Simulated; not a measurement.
The numbers below are computed, except where a source is named.
Species: Fm89+. Configuration: [Ne] 3s1.

Code: a radial shooting solver on a logarithmic mesh with Libxc functionals. Model: non-relativistic Kohn-Sham, LB94 model potential, spin-polarised, spherical densities, point nucleus; open shells are filled with parallel spins first (spin-orbit coupling, left out, can overturn this in heavy ions); relativity is left out, which matters for an element this heavy.

Energy parts (hartree):
| part | energy |
|---|---|
| kinetic | 19613.8784 |
| electron-nucleus | -40151.0560 |
| Hartree | 1101.7281 |
(The LB94 potential has no energy functional, so no total or exchange-correlation energy is given.)

Orbitals (lengths in bohr, moments of r in powers of bohr; r(max) is where P^2 peaks):
| orbital | occ. | eigenvalue (hartree) | r(max) |
|---|---|---|---|
| 1s up | 1 | -4738.841 | 0.01003 |
| 1s down | 1 | -4738.557 | 0.01004 |
| 2s down | 1 | -1097.777 | 0.05380 |
| 2s up | 1 | -1097.692 | 0.05379 |
| 2p down | 3 | -1079.394 | 0.04152 |
| 2p up | 3 | -1079.376 | 0.04152 |
| 3s down | 0 | -473.1421 | 0.1376 |
| 3s up | 1 | -472.3607 | 0.1378 |
| 3p down | 0 | -466.9191 | 0.1278 |
| 3p up | 0 | -465.9972 | 0.1279 |
| 4s down | 0 | -262.5133 | 0.2630 |
| 4s up | 0 | -262.4537 | 0.2631 |

The highest occupied level is 3s up at -12853.6 eV. The configuration is held as typed, so some empty levels lie below it. Spin moment in Bohr magnetons: 1. The electron density at the nucleus is 7.139e+05 e/bohr^3. Summed over all electrons, <r^2> = 0.05270 bohr^2, which gives a Langevin (diamagnetic) susceptibility term of -0.0417 x 10^-6 cm^3/mol. The spin density at the nucleus is 10350 e/bohr^3 (1s 29, 2s 40, 3s 10281). For comparison, the ionisation energy in NIST's Atomic Spectra Database is 15000 eV (theoretical). In exact Kohn-Sham theory the highest level is minus the ionisation energy, but local and semilocal functionals leave it too shallow, through self-interaction and a potential that decays too fast; potentials with the right tail come closer. The density falls to 0.001 e/bohr^3 at r = 0.40 bohr.

Timing: the calculation behind this took 0.1 s on one thread (processor not recorded).
